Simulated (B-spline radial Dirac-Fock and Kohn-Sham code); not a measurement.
# How the levels of fermium move as electrons are removed

Calculated with a B-spline atomic structure program, using ΔSCF Dirac-Fock with Breit, self-energy and vacuum polarisation, finite nucleus, configuration average. Each ion is free and in its tabulated ground configuration. Correlation energy is missing from these numbers.

Reference: Fm⁸¹⁺, [Ar] 3d1, with K (1s) 149377.7 eV, L1 (2s) 34809.1 eV, L2 (2p1/2) 33933.9 eV, M1 (3s) 13585.3 eV. Shifts from it, in eV (a dash: the subshell is empty, belongs to an open shell averaged over j, or its hole state is left out as unreliable):

| ion | configuration | K (1s) | L1 (2s) | L2 (2p1/2) | M1 (3s) |
| --- | --- | --- | --- | --- | --- |
| Fm⁸²⁺ | [Ne] 3s2 3p6 | +269.5 | +258.4 | +263.0 | +193.1 |
| Fm⁸³⁺ | [Ne] 3s2 3p5 | +571.8 | +508.4 | +520.4 | +367.7 |
| Fm⁸⁴⁺ | [Ne] 3s2 3p4 | +876.4 | +760.1 | +779.7 | +543.2 |
| Fm⁸⁵⁺ | [Ne] 3s2 3p3 | +1183.4 | +1013.4 | – | +719.6 |
| Fm⁸⁶⁺ | [Ne] 3s2 3p2 | +1492.7 | +1268.3 | +1302.2 | +896.9 |
| Fm⁸⁷⁺ | [Ne] 3s2 3p1 | +1804.5 | +1524.8 | +1566.8 | +1075.2 |
| Fm⁸⁸⁺ | [Ne] 3s2 | +2118.6 | +1783.0 | +1832.9 | +1254.3 |
| Fm⁸⁹⁺ | [Ne] 3s1 | – | – | +2102.3 | +1457.4 |
| Fm⁹⁰⁺ | [He] 2s2 2p6 | +2747.9 | +2284.1 | +2373.1 | – |
